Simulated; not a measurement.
Lr56+, configuration [Kr] 4d10 4f1.

All-electron calculation, scalar-relativistic Kohn-Sham, LDA (Slater exchange, VWN5 correlation), spin-polarised, spherical densities, finite nucleus; open shells are filled with parallel spins first (spin-orbit coupling, left out, can overturn this in heavy ions); Fermi nuclear charge, rms radius 5.95 fm (estimated from 0.836 A^(1/3) + 0.57 fm). Program: a radial shooting solver on a logarithmic mesh with Libxc functionals.

Energy parts (hartree):
total: -35183.8814
kinetic: 44246.5454
electron-nucleus: -86114.0287
Hartree: 7123.4272
exchange-correlation: -439.8253

Orbitals (lengths in bohr, moments of r in powers of bohr; <r^-3> diverges for s and p1/2; r(max) is where P^2 peaks):
[
 {"orbital": "1s down", "occ.": "1", "eigenvalue (hartree)": "-5753.427", "<r^4>": "1.047e-07", "<r^-3>": "-", "r(max)": "0.006499"},
 {"orbital": "1s up", "occ.": "1", "eigenvalue (hartree)": "-5753.427", "<r^4>": "1.047e-07", "<r^-3>": "-", "r(max)": "0.006499"},
 {"orbital": "2s up", "occ.": "1", "eigenvalue (hartree)": "-1212.016", "<r^4>": "0.00001346", "<r^-3>": "-", "r(max)": "0.04018"},
 {"orbital": "2s down", "occ.": "1", "eigenvalue (hartree)": "-1212.011", "<r^4>": "0.00001346", "<r^-3>": "-", "r(max)": "0.04018"},
 {"orbital": "2p up", "occ.": "3", "eigenvalue (hartree)": "-982.7661", "<r^4>": "0.00001403", "<r^-3>": "78070", "r(max)": "0.03567"},
 {"orbital": "2p down", "occ.": "3", "eigenvalue (hartree)": "-982.7612", "<r^4>": "0.00001403", "<r^-3>": "78070", "r(max)": "0.03567"},
 {"orbital": "3s up", "occ.": "1", "eigenvalue (hartree)": "-394.2856", "<r^4>": "0.0004602", "<r^-3>": "-", "r(max)": "0.1145"},
 {"orbital": "3s down", "occ.": "1", "eigenvalue (hartree)": "-394.2054", "<r^4>": "0.0004600", "<r^-3>": "-", "r(max)": "0.1145"},
 {"orbital": "3p up", "occ.": "3", "eigenvalue (hartree)": "-331.8250", "<r^4>": "0.0005976", "<r^-3>": "20190", "r(max)": "0.1201"},
 {"orbital": "3p down", "occ.": "3", "eigenvalue (hartree)": "-331.7368", "<r^4>": "0.0005972", "<r^-3>": "20190", "r(max)": "0.1201"},
 {"orbital": "3d up", "occ.": "5", "eigenvalue (hartree)": "-287.5749", "<r^4>": "0.0004623", "<r^-3>": "1992", "r(max)": "0.09872"},
 {"orbital": "3d down", "occ.": "5", "eigenvalue (hartree)": "-287.5042", "<r^4>": "0.0004619", "<r^-3>": "1993", "r(max)": "0.09870"},
 {"orbital": "4s up", "occ.": "1", "eigenvalue (hartree)": "-174.0028", "<r^4>": "0.007205", "<r^-3>": "-", "r(max)": "0.2467"},
 {"orbital": "4s down", "occ.": "1", "eigenvalue (hartree)": "-173.8937", "<r^4>": "0.007211", "<r^-3>": "-", "r(max)": "0.2467"},
 {"orbital": "4p up", "occ.": "3", "eigenvalue (hartree)": "-151.9256", "<r^4>": "0.009809", "<r^-3>": "6628", "r(max)": "0.2658"},
 {"orbital": "4p down", "occ.": "3", "eigenvalue (hartree)": "-151.8273", "<r^4>": "0.009818", "<r^-3>": "6622", "r(max)": "0.2658"},
 {"orbital": "4d up", "occ.": "5", "eigenvalue (hartree)": "-134.5157", "<r^4>": "0.01044", "<r^-3>": "643.6", "r(max)": "0.2630"},
 {"orbital": "4d down", "occ.": "5", "eigenvalue (hartree)": "-134.4177", "<r^4>": "0.01046", "<r^-3>": "642.9", "r(max)": "0.2631"},
 {"orbital": "4f up", "occ.": "1", "eigenvalue (hartree)": "-119.5950", "<r^4>": "0.007679", "<r^-3>": "160.9", "r(max)": "0.2152"},
 {"orbital": "4f down", "occ.": "0", "eigenvalue (hartree)": "-119.4747", "<r^4>": "0.007695", "<r^-3>": "160.8", "r(max)": "0.2153"}
]

The highest occupied level is 4f up at -3254.3 eV. Spin moment in Bohr magnetons: 1. The electron density at the nucleus is 1.771e+07 e/bohr^3 (large components only).

The run behind this took 0.28 s on one thread (processor not recorded).
